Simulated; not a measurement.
Reaction (redistribution): `C[SiH](Cl)N=C=O` + `[CH3][Al]([SiH3])[Cl]` → `O=C=N[SiH2]Cl` + `C[SiH2][Al]([CH3])[Cl]`

Program: an electronic-structure code. Geometries: PBE0-D4/def2-TZVP. ΔE: electronic, gas phase. CBS: MP2 limit from def2 TZ/QZ plus the TZ coupled-cluster correction, frozen cores. This one scheme is used for every species. Functionals use def2-TZVPP. B3LYP here is the variant with VWN-RPA as its local correlation; programs differ in this. Each species was taken in one conformer, which may not be the lowest.

Q: Is it downhill or uphill in electronic energy at CCSD(T)/CBS, and by how much? (An estimate is asked.)

A: Computed: Uphill: ΔE = +0.23 eV.

Q: What do these levels give: PBE0-D4, B3LYP-D4, ωB97X-V, ωB97M-V, B2PLYP, r2SCAN, B3LYP, HF/def2-TZVPP, MP2/def2-TZVPP, CCSD/def2-TZVPP, HF/CBS(def2), CCSD/CBS(def2)? (Best estimate.)

A: the program gave: PBE0-D4 0.23, B3LYP-D4 0.23, ωB97X-V 0.23, ωB97M-V 0.24, B2PLYP 0.22, r2SCAN 0.24, B3LYP 0.21, HF/def2-TZVPP 0.21, MP2/def2-TZVPP 0.22, CCSD/def2-TZVPP 0.22, HF/CBS(def2) 0.20, CCSD/CBS(def2) 0.22 eV.

Largest T1 diagnostic among the species: 0.014.

Wall times of runs on species here (7 to 13 atoms): PBE0-D4/def2-TZVPP single point (4 runs), 1.9 to 5.5 s each; PBE0-D4/def2-TZVP vibrational analysis (3 runs), 76 s to 3 min each. They ran on 2 to 4 threads of AMD EPYC 9R45 (where recorded). Some hosts were shared, so the times are rough. The program was a development build.
